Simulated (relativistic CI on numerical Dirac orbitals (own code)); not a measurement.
# Electric-dipole transitions in Es⁴²⁺

Calculated at this level of theory: Dirac-Coulomb-Breit CI, orbitals from a KLI potential per configuration, QED by a radiative potential, unscaled Slater integrals (own radial code, finite nucleus).

Configuration list (outside the closed core [Ar] 3d10): 4s²4p⁶4d¹⁰4f¹¹, 4s²4p⁶4d⁹4f¹², 4s²4p⁶4d¹⁰4f¹⁰5s, 4s²4p⁶4d⁸4f¹³, 4s²4p⁶4d¹⁰4f⁹5s², 4s²4p⁶4d¹⁰4f¹⁰5p, 4s²4p⁵4d¹⁰4f¹², 4s²4p⁶4d¹⁰4f⁹5s5p, 4s²4p⁶4d¹⁰4f¹⁰5d, 4s²4p⁶4d⁹4f¹¹5s, 4s²4p⁶4d¹⁰4f⁹5p², 4s²4p⁶4d⁹4f¹⁰5s², 4s²4p⁴4d¹⁰4f¹³, 4s4p⁶4d¹⁰4f¹², 4s²4p⁵4d⁹4f¹³, 4s²4p⁶4d¹⁰4f¹⁰6s, 4p⁶4d¹⁰4f¹³, 4s4p⁶4d⁹4f¹³, 4s4p⁶4d¹⁰4f¹¹5s, 4s4p⁵4d¹⁰4f¹³, 4p⁶4d¹⁰4f¹²5s, 4p⁶4d¹⁰4f¹²5p. Levels of other configurations are missing.

| λ vac (nm) | Lower | Upper | A (s⁻¹) | E lower (Ry) | E upper (Ry) |
| --- | --- | --- | --- | --- | --- |
| 2.8166 | 4s²4p⁶4d¹⁰4f¹¹ ⁴I°15/2 [1] | 4s²4p⁶4d⁹4f¹² ²I13/2 [384] | 8.46e+11 | 0.0000 | 32.3535 |
| 2.8712 | 4s²4p⁶4d¹⁰4f¹¹ ⁴I°15/2 [1] | 4s²4p⁶4d⁹4f¹² ²I13/2 [344] | 4.77e+11 | 0.0000 | 31.7384 |
| 2.8742 | 4s²4p⁶4d¹⁰4f¹¹ ²H°11/2 [3] | 4s²4p⁶4d⁹4f¹² ²H9/2 [371] | 4.17e+11 | 0.4992 | 32.2039 |
| 2.9220 | 4s²4p⁶4d¹⁰4f¹¹ ⁴I°15/2 [1] | 4s²4p⁶4d⁹4f¹² ⁴H13/2 [313] | 5.02e+12 | 0.0000 | 31.1859 |
| 2.9277 | 4s²4p⁶4d¹⁰4f¹¹ ²H°11/2 [3] | 4s²4p⁶4d⁹4f¹² ²G9/2 [337] | 4.02e+12 | 0.4992 | 31.6249 |
| 2.9295 | 4s²4p⁶4d¹⁰4f¹¹ ²D°5/2 [5] | 4s²4p⁶4d⁹4f¹² ²F5/2 [366] | 6.73e+11 | 1.0171 | 32.1241 |
| 2.9322 | 4s²4p⁶4d¹⁰4f¹¹ ⁴I°13/2 [7] | 4s²4p⁶4d⁹4f¹² ²I13/2 [384] | 8.45e+11 | 1.2752 | 32.3535 |
| 2.9396 | 4s²4p⁶4d¹⁰4f¹¹ ²D°5/2 [5] | 4s²4p⁶4d⁹4f¹² ²D3/2 [359] | 1.32e+12 | 1.0171 | 32.0173 |
| 2.9426 | 4s²4p⁶4d¹⁰4f¹¹ ²G°9/2 [2] | 4s²4p⁶4d⁹4f¹² ²F7/2 [321] | 6.95e+11 | 0.3578 | 31.3263 |
| 2.9516 | 4s²4p⁶4d¹⁰4f¹¹ ²F°7/2 [6] | 4s²4p⁶4d⁹4f¹² ²F5/2 [366] | 1.22e+12 | 1.2502 | 32.1241 |
| 2.9628 | 4s²4p⁶4d¹⁰4f¹¹ ⁴I°13/2 [7] | 4s²4p⁶4d⁹4f¹² ⁴H11/2 [360] | 2.71e+12 | 1.2752 | 32.0323 |
| 2.9645 | 4s²4p⁶4d¹⁰4f¹¹ ²G°9/2 [2] | 4s²4p⁶4d⁹4f¹² ²F7/2 [308] | 3.38e+12 | 0.3578 | 31.0969 |
| 2.9694 | 4s²4p⁶4d¹⁰4f¹¹ ²F°7/2 [6] | 4s²4p⁶4d⁹4f¹² ²D5/2 [351] | 2.54e+12 | 1.2502 | 31.9388 |
| 2.9712 | 4s²4p⁶4d¹⁰4f¹¹ ⁴F°7/2 [10] | 4s²4p⁶4d⁹4f¹² ⁴F5/2 [389] | 2.24e+12 | 1.7383 | 32.4080 |
| 2.9764 | 4s²4p⁶4d¹⁰4f¹¹ ²K°15/2 [12] | 4s²4p⁶4d⁹4f¹² ²K15/2 [392] | 8.55e+11 | 1.8198 | 32.4359 |
| 2.9785 | 4s²4p⁶4d¹⁰4f¹¹ ²H°9/2 [8] | 4s²4p⁶4d⁹4f¹² ²H9/2 [371] | 7.50e+11 | 1.6088 | 32.2039 |
| 2.9845 | 4s²4p⁶4d¹⁰4f¹¹ ²K°15/2 [12] | 4s²4p⁶4d⁹4f¹² ²I13/2 [384] | 2.23e+12 | 1.8198 | 32.3535 |
| 2.9880 | 4s²4p⁶4d¹⁰4f¹¹ ⁴G°11/2 [9] | 4s²4p⁶4d⁹4f¹² ²H9/2 [371] | 4.96e+11 | 1.7064 | 32.2039 |
| 2.9918 | 4s²4p⁶4d¹⁰4f¹¹ ²D°5/2 [5] | 4s²4p⁶4d⁹4f¹² ²F7/2 [329] | 5.32e+11 | 1.0171 | 31.4757 |
| 2.9964 | 4s²4p⁶4d¹⁰4f¹¹ ²D°5/2 [5] | 4s²4p⁶4d⁹4f¹² ²P3/2 [328] | 1.85e+12 | 1.0171 | 31.4296 |
| 3.0001 | 4s²4p⁶4d¹⁰4f¹¹ ²F°7/2 [6] | 4s²4p⁶4d⁹4f¹² ²G9/2 [337] | 5.48e+11 | 1.2502 | 31.6249 |
| 3.0049 | 4s²4p⁶4d¹⁰4f¹¹ ⁴G°11/2 [9] | 4s²4p⁶4d⁹4f¹² ⁴H11/2 [360] | 8.14e+11 | 1.7064 | 32.0323 |
| 3.0073 | 4s²4p⁶4d¹⁰4f¹¹ ²G°9/2 [2] | 4s²4p⁶4d⁹4f¹² ²G9/2 [284] | 2.85e+12 | 0.3578 | 30.6596 |
| 3.0149 | 4s²4p⁶4d¹⁰4f¹¹ ²F°7/2 [6] | 4s²4p⁶4d⁹4f¹² ²F7/2 [329] | 1.97e+12 | 1.2502 | 31.4757 |
| 3.0154 | 4s²4p⁶4d¹⁰4f¹¹ ²D°5/2 [5] | 4s²4p⁶4d⁹4f¹² ²D5/2 [315] | 6.43e+11 | 1.0171 | 31.2371 |
| 3.0270 | 4s²4p⁶4d¹⁰4f¹¹ ²L°17/2 [19] | 4s²4p⁶4d⁹4f¹² ²K15/2 [392] | 1.76e+12 | 2.3316 | 32.4359 |
| 3.0359 | 4s²4p⁶4d¹⁰4f¹¹ ²P°3/2 [4] | 4s²4p⁶4d⁹4f¹² ²P3/2 [279] | 2.02e+12 | 0.5810 | 30.5972 |
| 3.0398 | 4s²4p⁶4d¹⁰4f¹¹ ⁴S°3/2 [11] | 4s²4p⁶4d⁹4f¹² ²D3/2 [347] | 1.34e+12 | 1.7900 | 31.7683 |
| 3.0512 | 4s²4p⁶4d¹⁰4f¹¹ ²H°11/2 [3] | 4s²4p⁶4d⁹4f¹² ²H11/2 [272] | 2.52e+12 | 0.4992 | 30.3650 |
| 3.0571 | 4s²4p⁶4d¹⁰4f¹¹ ²P°3/2 [4] | 4s²4p⁶4d⁹4f¹² ²P1/2 [274] | 2.07e+12 | 0.5810 | 30.3897 |
| 3.0611 | 4s²4p⁶4d¹⁰4f¹¹ ⁴I°15/2 [1] | 4s²4p⁶4d⁹4f¹² ⁴I15/2 [262] | 2.10e+12 | 0.0000 | 29.7697 |
| 3.0659 | 4s²4p⁶4d¹⁰4f¹¹ ²L°17/2 [19] | 4s²4p⁶4d⁹4f¹² ²L17/2 [362] | 8.56e+11 | 2.3316 | 32.0543 |
| 3.0799 | 4s²4p⁶4d¹⁰4f¹¹ ⁴F°7/2 [10] | 4s²4p⁶4d⁹4f¹² ²F7/2 [321] | 7.48e+11 | 1.7383 | 31.3263 |
| 3.0834 | 4s²4p⁶4d¹⁰4f¹¹ ²I°13/2 [16] | 4s²4p⁶4d⁹4f¹² ²I13/2 [344] | 1.59e+12 | 2.1848 | 31.7384 |
| 3.0865 | 4s²4p⁶4d¹⁰4f¹¹ ⁴G°9/2 [13] | 4s²4p⁶4d⁹4f¹² ⁴F9/2 [330] | 6.70e+11 | 1.9564 | 31.4802 |
| 3.0868 | 4s²4p⁶4d¹⁰4f¹¹ ²H°9/2 [22] | 4s²4p⁶4d⁹4f¹² ²H9/2 [371] | 1.06e+12 | 2.6825 | 32.2039 |
| 3.0911 | 4s²4p⁶4d¹⁰4f¹¹ ⁴I°13/2 [7] | 4s²4p⁶4d⁹4f¹² ²I13/2 [290] | 6.63e+11 | 1.2752 | 30.7554 |
| 3.1041 | 4s²4p⁶4d¹⁰4f¹¹ ²H°9/2 [8] | 4s²4p⁶4d⁹4f¹² ⁴G9/2 [304] | 8.37e+11 | 1.6088 | 30.9652 |
| 3.1325 | 4s²4p⁶4d¹⁰4f¹¹ ²P°3/2 [4] | 4s²4p⁶4d⁹4f¹² ²D5/2 [259] | 1.12e+12 | 0.5810 | 29.6716 |
| 3.1401 | 4s²4p⁶4d¹⁰4f¹¹ ²K°15/2 [12] | 4s²4p⁶4d⁹4f¹² ⁴K15/2 [295] | 3.99e+11 | 1.8198 | 30.8399 |
| 3.1420 | 4s²4p⁶4d¹⁰4f¹¹ ²I°11/2 [17] | 4s²4p⁶4d⁹4f¹² ⁴H11/2 [316] | 5.62e+11 | 2.2591 | 31.2615 |
| 3.1442 | 4s²4p⁶4d¹⁰4f¹¹ ²D°5/2 [5] | 4s²4p⁶4d⁹4f¹² ²F7/2 [267] | 8.50e+11 | 1.0171 | 29.9993 |
| 3.1607 | 4s²4p⁶4d¹⁰4f¹¹ ²G°9/2 [2] | 4s²4p⁶4d⁹4f¹² ²H11/2 [247] | 4.98e+11 | 0.3578 | 29.1893 |
| 3.1607 | 4s²4p⁶4d¹⁰4f¹¹ ²H°11/2 [3] | 4s²4p⁶4d⁹4f¹² ⁴H13/2 [251] | 2.24e+11 | 0.4992 | 29.3299 |
| 3.1770 | 4s²4p⁶4d¹⁰4f¹¹ ²F°7/2 [6] | 4s²4p⁶4d⁹4f¹² ²G9/2 [266] | 4.21e+11 | 1.2502 | 29.9338 |

Terms are leading LS components. Brackets give the number of a level in order of energy, since labels repeat. The list gives strong lines, with weight on those to low levels, without lines whose two gauges differ by over a factor of 2.5, among the lowest 400 of 9886 levels, so that lines to higher ones, which can be the strongest, are missing. Levels whose partners in the same complex of configurations lie outside the list can be far off, and so can their lines. Rates are taken at the computed energies, electric ones in the length gauge.

At this charge energies of transitions that change n are usually good to better than 1 %, and those within a shell (Δn = 0) to a few per cent.

LS names give the leading component of a level, which can be under half, so a name can repeat, a term be missing and a line seem to break the LS rules.

Run time: the calculation behind this took 19 s of wall time on one thread (processor not recorded).
